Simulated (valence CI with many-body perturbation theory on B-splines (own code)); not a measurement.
**Which ion has this spectrum?**

A relativistic CI+MBPT calculation for an atom or ion with 40 electrons gives these levels (cm⁻¹):

```csv
J,Parity,E,g
0,even,0,
1,even,751457,1.49
4,even,814077,1.05
2,even,832876,1.17
3,even,846793,1.09
2,even,1543172,1.35
0,even,1547094,
4,even,1564818,1.13
3,even,1572225,1.20
5,even,1591690,1.08
6,even,1609412,1.06
1,even,1618259,1.02
3,even,1628468,1.03
4,even,1637424,1.03
```

The energies are calculated, and their last digits are not significant.

(1) Which is it?
A. Md61+
B. Rf64+
C. No62+
D. Es59+

Answers

(1) C. No62+, ground level (4d3/2^4) J=0.

Run time: the calculation behind this took 58 s (wall time) on one thread of Intel Xeon at 2.3 GHz. The host was shared, so the time is rough.
